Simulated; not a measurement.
Geometry optimisation, DFT PBE-D3(BJ), scalar-relativistic, plane waves, PAW.

Input:

```yaml
crystal:
  lattice:
    - [8.004449, 0.0, 0.0]
    - [4.002224, 6.932056, 0.0]
    - [0.0, 0.0, 19.434753]
  atoms:
    - { symbol: H, position: [0.1666667, 0.1666667, 0.0514542] }
    - { symbol: H, position: [0.6666667, 0.1666667, 0.0514542] }
    - { symbol: H, position: [0.1666667, 0.6666667, 0.0514542] }
    - { symbol: H, position: [0.6666667, 0.6666667, 0.0514542] }
    - { symbol: Ge, position: [0.1666667, 0.1666667, 0.1312083] }
    - { symbol: Ge, position: [0.6666667, 0.1666667, 0.1312083] }
    - { symbol: Ge, position: [0.1666667, 0.6666667, 0.1312083] }
    - { symbol: Ge, position: [0.6666667, 0.6666667, 0.1312083] }
    - { symbol: Ge, position: [-0.1666667, 0.3333333, 0.1732438] }
    - { symbol: Ge, position: [0.3333333, 0.3333333, 0.1732438] }
    - { symbol: Ge, position: [-0.1666667, 0.8333333, 0.1732438] }
    - { symbol: Ge, position: [0.3333333, 0.8333333, 0.1732438] }
    - { symbol: Ge, position: [-0.1666667, 0.3333333, 0.2993505] }
    - { symbol: Ge, position: [0.3333333, 0.3333333, 0.2993505] }
    - { symbol: Ge, position: [-0.1666667, 0.8333333, 0.2993505] }
    - { symbol: Ge, position: [0.3333333, 0.8333333, 0.2993505] }
    - { symbol: Ge, position: [0.0, 0.0, 0.341386] }
    - { symbol: Ge, position: [0.5, 0.0, 0.341386] }
    - { symbol: Ge, position: [0.0, 0.5, 0.341386] }
    - { symbol: Ge, position: [0.5, 0.5, 0.341386] }
    - { symbol: F, position: [0.5, 0.0, 0.4340036] }
    - { symbol: F, position: [0.0, 0.5, 0.4340036] }
    - { symbol: F, position: [0.5, 0.5, 0.4340036] }
    - { symbol: Ru, position: [0.3485854, 0.3473176, 0.4396636], spin: 1.0 }
magnetization:
  spin_polarized: true
basis:
  ecutwfc: 420.0
kpoints:
  mp_grid: { grid: [1, 1, 1] }
hamiltonian:
  xc: pbe
  dispersion: d3bj
  pseudopotentials: { kind: paw, paw: { folder: soft_1 } }
scf:
  occupations: { method: fermi_dirac, width: 0.02 }
  lower_state_search: "off"
relax:
  f_tol: 0.08
  max_steps: 25
  adjacent_minimum: "off"
  constraints: [{ sites: [0, 1, 2, 3, 4, 5, 6, 7] }]
```

Launched with:

```bash
$ dft run input.yaml --threads 4 --pin off --max-ram 10240MiB --backend cpu --events-out ev --progress --plain --runs-dir out
```

Question: Where does it end, and by what steps?

Answer: The run ended unconverged. Limits of this set-up: coarse k mesh, thin slab, slab without dipole correction, a typed lattice constant that wasn't relaxed here. After 24 steps the energy has fallen by 8.335 eV; Ru24 moved furthest, 2.72 Å. Parted: Ge14–Ge20 (2.45 → 4.81 Å), F23–Ru24 (2.11 → 3.99 Å). Joined: Ge5–Ge14 (4.00 → 2.57 Å), Ge10–Ru24 (5.18 → 2.47 Å), Ge13–Ge14 (4.00 → 2.60 Å), Ge14–Ge16 (4.00 → 2.60 Å).

```tsv
step	energy less start (eV)	largest force component (eV/Å)	accepted
0	0.0000	2.211	yes
1	-0.9262	1.520	yes
2	-1.5410	0.805	yes
3	-2.1019	2.012	yes
4	-2.8871	1.354	yes
5	-3.4935	0.873	yes
6	-3.9089	0.928	yes
7	-4.3626	0.521	yes
8	-4.6295	0.689	yes
9	-4.9677	0.976	yes
10	-5.3245	1.031	yes
11	-5.4962	0.432	yes
12	-5.5920	0.324	yes
13	-5.7015	0.549	yes
14	-5.8511	0.652	yes
15	-6.0273	0.588	yes
16	-6.2331	0.581	yes
17	-6.5593	0.996	yes
18	-6.9856	1.257	yes
19	-7.4978	1.120	yes
20	-7.9517	0.461	yes
21	-8.1559	0.525	yes
22	-8.2798	0.544	yes
23	-8.3049	0.597	yes
24	-8.3355	0.235	yes
```

```xyz
24
Lattice="8.0044 0.0000 0.0000 4.0022 6.9321 0.0000 0.0000 0.0000 19.4348" Properties=species:S:1:pos:R:3
H 2.001 1.155 1.000
H 6.003 1.155 1.000
H 4.002 4.621 1.000
H 8.004 4.621 1.000
Ge 2.001 1.155 2.550
Ge 6.003 1.155 2.550
Ge 4.002 4.621 2.550
Ge 8.004 4.621 2.550
Ge 0.003 2.345 3.431
Ge 4.099 2.367 3.389
Ge 2.030 5.793 3.460
Ge 6.037 5.760 3.433
Ge 0.079 2.349 5.917
Ge 2.336 1.354 5.090
Ge 2.344 5.977 5.873
Ge 6.077 5.836 5.923
Ge 0.238 0.143 7.265
Ge 4.318 0.250 6.655
Ge 2.372 3.616 6.658
Ge 6.119 3.537 7.103
F 4.157 0.035 8.410
F 2.112 3.577 8.413
F 6.738 3.885 8.732
Ru 4.361 2.523 5.838
```

Run time: 3.8 min on 4 threads of Arm Neoverse V2, with other jobs on the host, peak memory 1.4 GiB.
